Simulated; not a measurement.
Ionisation ladder of neodymium, from Nd22+ to Nd43+. Each ion is in the ground configuration listed by NIST, and IE = E(next ion) - E(this ion). Method: scalar-relativistic Kohn-Sham, LDA (Slater exchange, VWN5 correlation), spin-polarised, spherical densities, finite nucleus; open shells are filled with parallel spins first (spin-orbit coupling, left out, can overturn this in heavy ions); Fermi nuclear charge, rms radius 4.9123 fm; computed with a radial shooting solver on a logarithmic mesh with Libxc functionals.

species,configuration,E (hartree),"IE, Delta-SCF (eV)",-e(HOMO) (eV),HOMO,"IE, NIST (eV)",kind,error (eV)
Nd22+,[Kr] 4d2,-9409.2505,676.22,657.91,4d up,678,theory,-1.8
Nd23+,[Kr] 4d1,-9384.4000,713.57,695.05,4d up,714,theory,-0.4
Nd24+,[Kr],-9358.1769,869.33,850.50,4p,859,theory,+10.3
Nd25+,[Ar] 3d10 4s2 4p5,-9326.2298,907.73,888.91,4p down,896,theory,+11.7
Nd26+,[Ar] 3d10 4s2 4p4,-9292.8714,945.92,927.27,4p down,939,theory,+6.9
Nd27+,[Ar] 3d10 4s2 4p3,-9258.1096,994.27,974.74,4p up,978,theory,+16.3
Nd28+,[Ar] 3d10 4s2 4p2,-9221.5707,1034.1,1014.6,4p up,1049,theory,-14.9
Nd29+,[Ar] 3d10 4s2 4p1,-9183.5684,1073.6,1054.3,4p up,1092,theory,-18.4
Nd30+,[Ar] 3d10 4s2,-9144.1133,1199.6,1180.8,4s,1191,theory,+8.6
Nd31+,[Ar] 3d10 4s1,-9100.0282,1244.0,1225.2,4s up,1238.4,semi-emp.,+5.6
Nd32+,[Ar] 3d10,-9054.3103,2142.7,2097.0,3d,2134,theory,+8.7
Nd33+,[Ar] 3d9,-8975.5661,2236.6,2190.3,3d down,2224,theory,+12.6
Nd34+,[Ar] 3d8,-8893.3721,2331.7,2284.8,3d down,2321,theory,+10.7
Nd35+,[Ar] 3d7,-8807.6852,2427.8,2380.4,3d down,2425,theory,+2.8
Nd36+,[Ar] 3d6,-8718.4661,2524.8,2477.1,3d down,2525,theory,-0.2
Nd37+,[Ar] 3d5,-8625.6812,2650.1,2600.5,3d up,2627,theory,+23.1
Nd38+,[Ar] 3d4,-8528.2901,2752.1,2701.9,3d up,2758,theory,-5.9
Nd39+,[Ar] 3d3,-8427.1527,2855.2,2804.4,3d up,2861,theory,-5.8
Nd40+,[Ar] 3d2,-8322.2277,2959.2,2908.0,3d up,2974,theory,-14.8
Nd41+,[Ar] 3d1,-8213.4779,3064.2,3012.5,3d up,3078,theory,-13.8
Nd42+,[Ar],-8100.8722,3414.2,3369.1,3p,3371,theory,+43.2
Nd43+,[Ne] 3s2 3p5,-7975.4043,3507.0,3462.1,3p down,3465,theory,+42.0

Reference values: NIST Atomic Spectra Database (exp. = measured, semi-emp. = semi-empirical, theory = theoretical value adopted there). The ionisation energy per charge of the ion left behind rises most, in proportion, at Nd32+ ([Ar] 3d10), from 38.877 to 64.931 eV. Open shells are spherical and high-spin; term and fine-structure splittings are not resolved. Spin-orbit splitting is averaged out at the scalar-relativistic level.

Run times: 23 timed runs behind this needed 0.11 to 0.18 s of wall time each (median 0.14 s), on one thread (processor not recorded).
